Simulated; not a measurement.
All-electron atom: Cm38+ in [Kr] 4d10 4f12. All-electron calculation, scalar-relativistic Kohn-Sham, exchange-only PBE, spin-polarised, spherical densities, point nucleus; open shells are filled with parallel spins first (spin-orbit coupling, left out, can overturn this in heavy ions). Program: a radial shooting solver on a logarithmic mesh with Libxc functionals.

Unscreened Slater integrals over Kohn-Sham orbitals (eV). They are taken over the spin-up orbitals. Empty in this configuration: 5s.

\begin{tabular}{lr}
integral & value \\ \hline
F0(4f,4f) & 80.366 \\
F2(4f,4f) & 42.404 \\
F4(4f,4f) & 27.626 \\
F6(4f,4f) & 20.196 \\
F0(4f,4d) & 77.314 \\
F2(4f,4d) & 38.595 \\
F4(4f,4d) & 25.071 \\
G1(4f,4d) & 40.747 \\
G3(4f,4d) & 27.708 \\
G5(4f,4d) & 20.235 \\
F0(4f,4p) & 78.118 \\
F2(4f,4p) & 39.568 \\
G2(4f,4p) & 32.298 \\
G4(4f,4p) & 23.431 \\
F0(4f,5s) & 53.271 \\
G3(4f,5s) & 6.0712 \\
F0(4d,4d) & 75.763 \\
F2(4d,4d) & 38.672 \\
F4(4d,4d) & 26.227 \\
F0(4d,4p) & 76.422 \\
F2(4d,4p) & 39.238 \\
G1(4d,4p) & 49.230 \\
G3(4d,4p) & 31.329 \\
F0(4d,5s) & 52.767 \\
G2(4d,5s) & 6.4772 \\
F0(4p,4p) & 77.274 \\
F2(4p,4p) & 40.290 \\
F0(4p,5s) & 52.997 \\
G1(4p,5s) & 5.4336 \\
F0(5s,5s) & 44.531 \\
\end{tabular}

Derived for the open shells (J is the average intra-shell exchange parameter used in DFT+U). 4f: F4/F2 = 0.651, F6/F2 = 0.476, J = (286 F2 + 195 F4 + 250 F6)/6435 = 3.506 eV.

The run behind this took 0.31 s (wall time) on one thread of Arm Neoverse N1. The host was shared with other jobs.
